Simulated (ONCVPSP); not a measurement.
**LDA (Perdew-Zunger) ONCV dataset for nickel (Ni), fully relativistic all-electron reference.**

```
Element                 : Ni
Generator               : ONCVPSP 4.0.1
Type                    : optimised norm-conserving Vanderbilt (ONCV)
Functional              : LDA (Perdew-Zunger)
Relativity              : fully relativistic
Frozen core             : [Ne]
Valence charge          : 18
Reference configuration : 3s2 3p6 3d8 (charge +2)
Partial waves           : 3s: rc 1.05 bohr, ncon 3, nbas 7, qcut 9.7 1/bohr, 3 projectors, debl 1.35 Ha; 3p: rc 1.15 bohr, ncon 4, nbas 7, qcut 10.8 1/bohr, 2 projectors, debl 0.5 Ha; 3d: rc 0.90 bohr, ncon 3, nbas 7, qcut 18 1/bohr, 2 projectors, debl 3.9 Ha
Local potential         : polynomial inside 0.70 bohr (lpopt 5, dvloc0 3 Ha)
Core correction         : none
```

Open shells are filled in proportion to 2j + 1.

In the s channel the program set the typed energies aside and used -4.786, 0.250, 1.600 Ha. In the p channel the program set the typed energies aside and used -3.319, 0.250 Ha (j = l + 1/2; the other j can differ).

All-electron outer shells of the reference configuration (LDA (Perdew-Zunger), scalar-relativistic, ld1.x):

```
shell  level (eV)  outermost node (bohr)  outermost maximum (bohr)
   3s     -130.27                   0.30                      0.64
   3p      -91.05                   0.27                      0.65
   3d      -28.71                      –                      0.63
```

(1) Estimate the cutoffs (Ha) at which the residual kinetic energy of the hardest occupied pseudo-wave falls to 1 and 0.1 mHa per electron.

(2) What does a ghost test show?

(3) Which valence shell sets the plane-wave cutoff?

(4) Tests: 3s2 3p6 3d8 4s2; 3s2 3p6 3d8 4s1; 3s2 3p6 3d7; 3s2 3p6 3d9 4s1. Which has the largest error in its energy relative to the reference configuration, and how large is it?

Answers

(1) 116 Ha and 132 Ha.

(2) No bound ghost flagged; no localised positive-energy state flagged.

(3) 3d: 116 Ha for 1 mHa per electron, against 42 Ha for 3p.

(4) 3s2 3p6 3d7, with +5.3 meV (all-electron minus pseudo) on +37.80 eV.

Time and hardware: the ONCVPSP run behind this took 8.3 s on one thread (processor not recorded).
